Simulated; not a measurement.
Input (B97M-V/def2-TZVPD):

Input:
```yaml
crystal:
  periodic: [false, false, false]
  atoms:
    - {symbol: Hg, position_ang: [-0.00939283, 0.25671129, 0.06036335]}
    - {symbol: Cl, position_ang: [1.77579843, -0.14127887, -1.83710570]}
    - {symbol: Cl, position_ang: [-1.73159686, -1.06677427, 1.55304286]}
basis:
  gaussian:
    orbitals: def2-TZVPD
hamiltonian:
  xc: {name: B97M-V}
total_charge: -1
magnetization: {spin_polarized: true, initial_magnetization: 1}
output: {forces: true}
```

End of the output:

```
integrals: 0.08 GiB planned
950 factors; their error is unknown
mean field: 0.71 GiB planned
mean field evaluation 1: about -29218.9385 eV, gradient 1.2e1 eV
mean field evaluation 2: about -29218.1743 eV, gradient 1.9e1 eV
mean field evaluation 4: about -29219.6837 eV, gradient 1.0e0 eV
mean field evaluation 8: about -29219.6947 eV, gradient 1.4e-2 eV
mean field evaluation 16: about -29219.6842 eV, gradient 5.2e-5 eV
mean field -29219.68415168 eV, -1073.8035867610 hartree, gradient 1.3e-5 eV, S^2 0.751762; 0 other end points of the search recorded, 0 dependent functions left out
the calculation of the forces begins
reference -29219.68421977 eV, -1073.8035892634 hartree; 28, 27 occupied and 110, 111 virtual orbitals, 950 factors
Total energy: -29219.68421977 eV, -1073.8035892634 hartree
Atom 0 at    -0.009393     0.256711     0.060363 Å, force     0.000217    -0.005943    -0.001398 eV/Å
Atom 1 at     1.775798    -0.141279    -1.837106 Å, force    -0.006057     0.001402     0.006448 eV/Å
Atom 2 at    -1.731597    -1.066774     1.553043 Å, force     0.005839     0.004541    -0.005051 eV/Å
Dipole moment:    -0.020730     0.566572     0.133224 e Å
```
